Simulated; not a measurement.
Reactions of Cl2F2H2Si2 (`F[SiH](Cl)[SiH](F)Cl`).

Program: an electronic-structure code. Geometries: PBE0-D4/def2-TZVP. ΔE: electronic, gas phase. CBS: MP2 limit from def2 TZ/QZ plus the TZ coupled-cluster correction, frozen cores. This one scheme is used for every species, atoms too. For atomizations the MP2-based limit and the directly extrapolated one differ by several kJ/mol either way, and by 10 to 25 for some Ge, Se and Sn compounds, so smaller differences from it don't rank the levels. DFT in def2-TZVPP. Open shells (•) are unrestricted, without spin–orbit coupling. Spin–orbit coupling would lower the free atoms: a little for Cl, F, Si. For Ge outer-core shells are correlated without core-valence functions, so the limit isn't a true one: a few kJ/mol of doubt a bond, and 10 to 20 or more in all where bonds break to atoms. Scalar relativity is left out up to krypton. One conformer a species, not always the lowest. Close contacts that the SMILES don't draw, and that count in the energies: S···B 2.13 Å in `BC(C)=S`.

```tsv
reaction	CCSD(T)/CBS(def2) (kJ/mol)
`F[Si@@H](Cl)[Si@@H](F)Cl` + `BC(C)=S` → `B[SiH](F)Cl` + `CC(=S)[SiH](F)Cl`	37
`F[Si@@H](Cl)[Si@@H](F)Cl` → 2 `F[SiH]Cl`•	339
`F[Si@@H](Cl)[Si@@H](F)Cl` + H–F → `F[SiH](F)Cl` + `F[SiH2]Cl`	-170
`F[Si@@H](Cl)[Si@@H](F)Cl` + `C#C` → `C#C[SiH](F)Cl` + `F[SiH2]Cl`	-59
`F[Si@@H](Cl)[Si@@H](F)Cl` + `O=C=[N][GeH3]` → `O=C=N[SiH](F)Cl` + `F[SiH](Cl)[GeH3]`	?
`F[Si@@H](Cl)[Si@@H](F)Cl` + `CC(F)[SiH3]` → `C[C@H](F)[Si@H](F)Cl` + `F[SiH]([SiH3])Cl`	-21
`F[Si@@H](Cl)[Si@@H](F)Cl` + `[OH][GeH3]` → `F[SiH](Cl)[O][GeH3]` + `F[SiH2]Cl`	?
`F[Si@@H](Cl)[Si@@H](F)Cl` → 2 Cl• + 2 F• + 2 H• + 2 Si•	2859
`F[Si@@H](Cl)[Si@@H](F)Cl` + `BC[SiH3]` → `B[SiH](F)Cl` + `F[SiH](Cl)C[SiH3]`	?
`F[Si@@H](Cl)[Si@@H](F)Cl` + `C#CCC` → `C#CC[SiH](F)Cl` + `C[SiH](F)Cl`	-84
```

Fill in the missing values. (An estimate is asked.)

The calculation gave: `F[Si@@H](Cl)[Si@@H](F)Cl` + `O=C=[N][GeH3]` → `O=C=N[SiH](F)Cl` + `F[SiH](Cl)[GeH3]`: -91.4 kJ/mol; `F[Si@@H](Cl)[Si@@H](F)Cl` + `[OH][GeH3]` → `F[SiH](Cl)[O][GeH3]` + `F[SiH2]Cl`: -162.1 kJ/mol; `F[Si@@H](Cl)[Si@@H](F)Cl` + `BC[SiH3]` → `B[SiH](F)Cl` + `F[SiH](Cl)C[SiH3]`: +5.8 kJ/mol.

Largest T1 diagnostic: 0.019, for `BC(C)=S`.

Wall times of runs on species here (2 to 11 atoms): PBE0-D4/def2-TZVPP single point (23 runs), 0.15 to 14 s each on 2 to 4 threads; PBE0-D4/def2-TZVP relaxation (23 runs), 0.76 s to 4.2 min each on 2 to 4 threads; CCSD(T)/def2-TZVPP single point (23 runs), 0.25 s to 7.9 min each on 2 to 4 threads, plus one NVIDIA H100 GPU for 2 of the runs; PBE0-D4/def2-TZVP vibrational analysis (20 runs), 1.2 s to 8 min each on 2 to 4 threads. They ran on various AMD EPYC, Arm Neoverse and Intel Xeon processors (where recorded). Some hosts and some GPUs were shared with other jobs. The program was a development build.
